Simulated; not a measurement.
Values are calculated unless marked as measured or tabulated.
Rf5+, 99 electrons, occupied as [Hg] 5f13 6p5 6d1 (not the ground configuration).

Code: a radial shooting solver on a logarithmic mesh with Libxc functionals. Model: Dirac Kohn-Sham, HCTH/407, spin-unpolarised, spherical densities, finite nucleus; open shells fill j = l - 1/2 first; Fermi nuclear charge, rms radius 5.95 fm (estimated from 0.836 A^(1/3) + 0.57 fm).

Energy parts (eV):
total: -1053753.38
kinetic: 1397465.49
electron-nucleus: -2813759.32
Hartree: 379469.13
exchange-correlation: -16928.67

Orbitals (lengths in bohr, moments of r in powers of bohr; r(90%) holds 90 % of the orbital's charge):
orbital,occ.,eigenvalue (eV),r(90%)
1s1/2,2,-157145.2,0.0212
2s1/2,2,-30898.47,0.0741
2p1/2,2,-29996.10,0.0632
2p3/2,4,-22806.74,0.0792
3s1/2,2,-8144.083,0.180
3p1/2,2,-7714.766,0.172
3p3/2,4,-6005.456,0.202
3d3/2,4,-5330.265,0.179
3d5/2,6,-5012.204,0.187
4s1/2,2,-2265.425,0.374
4p1/2,2,-2061.460,0.373
4p3/2,4,-1588.632,0.429
4d3/2,4,-1267.754,0.428
4d5/2,6,-1185.790,0.444
4f5/2,6,-762.4536,0.432
4f7/2,8,-739.1209,0.439
5s1/2,2,-584.1530,0.740
5p1/2,2,-497.2108,0.764
5p3/2,4,-369.9950,0.881
5d3/2,4,-242.6907,0.970
5d5/2,6,-223.9972,1.01
6s1/2,2,-136.0378,1.58
6p1/2,2,-107.8745,1.73
6p3/2,3,-84.6989,2.04
5f5/2,6,-80.0640,1.37
5f7/2,7,-76.8538,1.41
6d3/2,1,-51.8818,2.65
6d5/2,0,-49.7052,2.76

The highest occupied level is 6d3/2 at -51.882 eV. Summed over all electrons, <r^2> = 40.81 bohr^2, which gives a Langevin (diamagnetic) susceptibility term of -32.3 x 10^-6 cm^3/mol. The electron density at the nucleus is 1.717e+07 e/bohr^3.

Cost: the calculation behind this took 0.21 s of wall time on one thread (processor not recorded).
